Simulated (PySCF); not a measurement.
Compound: C₄H₅N₃O.
Numbering: `[CH3:1][n:2]1[n:3][cH:4][n:5][c:6]1[CH:7]=[O:8]` (hydrogens: H9, H10, H11 on C1; H12 on C4; H13 on C7)

Geometry (GFN2-xTB, normal-mode sample at 1000 K, Å), atoms numbered from 1 in this order:
```
atom  x, y, z in Å
C1    -0.7745    1.6333   -0.1901
N2     0.2448    0.6401   -0.1508
N3     1.5299    0.8663   -0.2558
C4     2.1616   -0.2409    0.0877
N5     1.2400   -1.3001    0.2353
C6     0.0591   -0.6601    0.3040
C7    -1.0314   -1.5292    0.3491
O8    -2.2834   -1.5217    0.0323
H9    -0.3781    2.6230   -0.0883
H10   -1.4605    1.4569   -1.0891
H11   -1.4805    1.6036    0.7001
H12    3.2633   -0.2432   -0.3393
H13   -0.7975   -2.5315    0.9210
```

Level of theory: TDDFT PBE0/def2-SVPD, vertical, gas phase, core orbitals frozen in the response (PySCF 2.14.0, density-fitted response routines). The geometry is no minimum: it is one classical normal-mode sample at 1000 K about the GFN2-xTB minimum, 1.67 eV above it at that level.

Transition dipole moments from the ground state, in atomic units and in the frame of the coordinates above (overall signs are arbitrary), for the states with f of 0.002 or more among the lowest 5:

```
state  E (eV)      μx      μy      μz
   S2   4.294   0.215   0.074   0.118
   S3   4.827  -0.555  -0.926   0.183
   S4   5.806  -0.149  -0.051   0.030
   S5   5.845   1.198   0.279  -0.133
```

Q: Work out the oscillator strengths.

A: f = (2/3) ΔE |μ|² with ΔE in hartree (27.2114 eV).

| state | \|μ\|² (au) | \|μ\| (D) | f |
| --- | --- | --- | --- |
| S2 | 0.066 | 0.65 | 0.007 |
| S3 | 1.199 | 2.78 | 0.142 |
| S4 | 0.026 | 0.41 | 0.004 |
| S5 | 1.530 | 3.14 | 0.219 |

Q: Which bond between heavy atoms lies closest to the direction of the S5 transition dipole?

A: N2–N3, at 3° from it; next C7–O8 at 24°.

Q: What angle do the transition dipoles of S3 and S5 make?

A: |cos θ| = |μa·μb| / (|μa| |μb|) = 0.70, so θ ≈ 46° (taken between 0 and 90°, since the signs are arbitrary).

Q: What peak molar absorption coefficient would the strongest computed level give as a lone Gaussian band 0.5 eV wide at half height?

A: ε(max) = 2.175×10⁸ f / FWHM, with the width in cm⁻¹. S5: 2.175×10⁸ × 0.2191 / 4033 ≈ 12000 L mol⁻¹ cm⁻¹.

On one thread of an Arm Neoverse V1, shared host, this took 28 s of wall time.
